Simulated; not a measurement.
Ionisation ladder of promethium, from Pm I to Pm III. Each ion is in the ground configuration listed by NIST, and IE = E(next ion) - E(this ion). All-electron calculation, scalar-relativistic Kohn-Sham, r2SCAN, spin-polarised, spherical densities, finite nucleus; open shells are filled with parallel spins first (spin-orbit coupling, left out, can overturn this in heavy ions); meta-GGA in the generalised Kohn-Sham scheme; Fermi nuclear charge, rms radius 4.962 fm. Program: a radial shooting solver on a logarithmic mesh with Libxc functionals.

| species | configuration | E (hartree) | IE, Delta-SCF (eV) | -e(HOMO) (eV) | HOMO | IE, NIST (eV) | kind | error (eV) |
|---|---|---|---|---|---|---|---|---|
| Pm I | [Xe] 4f5 6s2 | -10021.2526 | 5.191 | 3.310 | 4f up | 5.582 | exp. | -0.391 |
| Pm II | [Xe] 4f5 6s1 | -10021.0619 | 10.965 | 8.794 | 6s up | 10.94 | semi-emp. | +0.027 |
| Pm III | [Xe] 4f5 | -10020.6589 | 24.287 | 16.191 | 4f up | 22.4 | semi-emp. | +1.847 |

Reference values: NIST Atomic Spectra Database (exp. = measured, semi-emp. = semi-empirical, theory = theoretical value adopted there). Errors are taken from the NIST values before rounding. The ionisation energy per charge of the ion left behind rises most, in proportion, at Pm III ([Xe] 4f5), from 5.482 to 8.096 eV. Against the entries that are not theoretical the mean signed error is +0.5 % and the largest +8.2 %. Open shells are spherical and high-spin; term and fine-structure splittings are not resolved. Spin-orbit splitting is averaged out at the scalar-relativistic level.

Time and hardware: 4 timed runs behind this needed 0.29 to 6.4 s of wall time each, on one thread (processor not recorded).
